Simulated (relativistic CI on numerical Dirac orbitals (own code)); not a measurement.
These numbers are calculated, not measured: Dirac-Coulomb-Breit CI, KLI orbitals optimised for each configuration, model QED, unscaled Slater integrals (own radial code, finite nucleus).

The strongest absorption lines from the ground level of an ion, among the configurations computed and to levels below about 1090 eV (vacuum wavelength in Å, gf): 20.279 (0.23), 20.551 (5.6), 21.316 (2.8), 22.411 (1.2), 22.586 (0.14), 23.120 (0.088), 23.275 (0.42), 23.541 (0.49).

(1) Which ion is it?
A. Mc79+
B. Mc75+
C. Lr65+
D. Mc77+

Answers

(1) D. Mc77+ has 38 electrons and the ground level 4s²4p⁶4d² ³F2; the strongest line goes to 4s²4p⁶4d4f ³G°3. The pattern of lines fixes the number of electrons, and along that sequence the line energies rise steadily with the charge (about as its square where n changes within one kind of shell, about linearly where n is kept but much faster in heavy ions where fine structure, which grows about as Z⁴, sets the gap, and irregularly where shells cross), which fixes Z. Configurations outside the model, such as inner-shell arrays, can give stronger lines. At this charge energies of transitions that change n are usually good to better than 1 %, and those within a shell (Δn = 0) to a few per cent.

LS names give the leading component of a level, which can be under half, so a name can repeat, a term be missing and a line seem to break the LS rules.

Timing: the run behind this took 1.4 s (wall time) on one thread of Arm Neoverse V1. The host was shared with other jobs.
